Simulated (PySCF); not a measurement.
A species of formula C8H9F has this rotational fingerprint, computed with PBE0-D3(BJ)/def2-SVP geometry optimisation, gas phase in PySCF:

- Rotational constants: A = 2626, B = 1636, C = 1195 MHz
- Dipole components: |μa| = 0.81 D, |μb| = 0.82 D, |μc| = 0.00 D
- Inertial defect: -78.32 u·Å²
- κ: -0.38

Problem. Which candidate fits, each taken in the one conformer that was computed?
A. `[F:1][CH2:2][C:3]1=[CH:4][CH:5]=[CH:6][C:7]12[CH2:8][CH2:9]2` with F1–C2–C3–C4 122°
B. `FC1=CC=CC12CCC2`
C. `[CH2:1]=[CH:2]/[CH:3]=[CH:4]/[CH:5]=[CH:6]/[CH:7]=[CH:8]/[F:9]` with C1–C2–C3–C4 180°, C3–C4–C5–C6 180°, C5–C6–C7–C8 180°

Solution. B. It is FC1=CC=CC12CCC2, an asymmetric top, point group Cs. The candidates at the same level (rigid rotor, commonest isotopes):

| SMILES | A (MHz) | B (MHz) | C (MHz) | μa (D) | μb (D) | μc (D) | Δ (u·Å²) | point group | rotor |
| --- | --- | --- | --- | --- | --- | --- | --- | --- | --- |
| C=C/C=C/C=C/C=C/F | 18153 | 376.3 | 368.7 | 0.65 | 0.69 | 0.00 | 0.00 | Cs | near-prolate asymmetric top |
| FCC1=CC=CC12CC2 | 2370 | 1645 | 1101 | 0.80 | 0.42 | 1.09 | -61.65 | C1 | asymmetric top |
| FC1=CC=CC12CCC2 | 2626 | 1636 | 1195 | 0.81 | 0.82 | 0.00 | -78.32 | Cs | asymmetric top |

`FCC1=CC=CC12CC2` has A 10 % too low; `C=C/C=C/C=C/C=C/F` has A 591 % too high. In the right answer the mirror of this Cs structure is the ab plane, so μc vanishes by symmetry. No structure here is proved a minimum.

Run times: 3 timed runs behind this (PBE0-D3(BJ)/def2-SVP geometry optimisation; inputs of 18 atoms) took 88 s to 3 min of wall time each, on one thread of Arm Neoverse V1 or Intel Xeon Platinum 8375C (where recorded). Some hosts were shared, so the times are rough.
